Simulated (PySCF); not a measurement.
**Pauling's electronegativity from computed bond energies: partners of Cl**

PBE in PySCF with def2-TZVPP on every atom (core potentials on Ag, Cs, At), for the lowest determinant that a PBE0 search found; no spin–orbit coupling. De of Cl2 is 2.84 eV.

```json
{"B": "K", "De(B₂) (eV)": "0.58", "De(ClB) (eV)": "4.23"}
{"B": "Cs", "De(B₂) (eV)": "0.49", "De(ClB) (eV)": "4.41"}
{"B": "Na", "De(B₂) (eV)": "0.77", "De(ClB) (eV)": "4.06"}
{"B": "Ag", "De(B₂) (eV)": "1.79", "De(ClB) (eV)": "3.18"}
{"B": "At", "De(B₂) (eV)": "2.04", "De(ClB) (eV)": "2.58"}
```

**Question.** With Δ = De(ClB) − [De(Cl₂) + De(B₂)]/2, give Δ and the electronegativity difference √(Δ/eV).

**Answer.** 

```json
{"B": "K", "Δ (eV)": "2.52", "√Δ": "1.59"}
{"B": "Cs", "Δ (eV)": "2.75", "√Δ": "1.66"}
{"B": "Na", "Δ (eV)": "2.25", "√Δ": "1.50"}
{"B": "Ag", "Δ (eV)": "0.86", "√Δ": "0.93"}
{"B": "At", "Δ (eV)": "0.14", "√Δ": "0.37"}
```

The rule was made for single bonds and measured bond energies; here it is fed with computed well depths. With the arithmetic mean Δ turns negative when the two homonuclear bonds differ much, as for alkali hydrides.

Closed-shell solutions of metal pairs were not tested for spin polarisation, which can lower them a little. Weak bonds: Cs2. Basis-set superposition, not corrected here, can be much of De in a small basis, most of all at correlated wavefunction levels. Functionals without a dispersion term scatter widely for such bonds, and LDA overbinds them. Spin–orbit coupling is left out, which matters for elements this heavy, above all for dissociation energies.
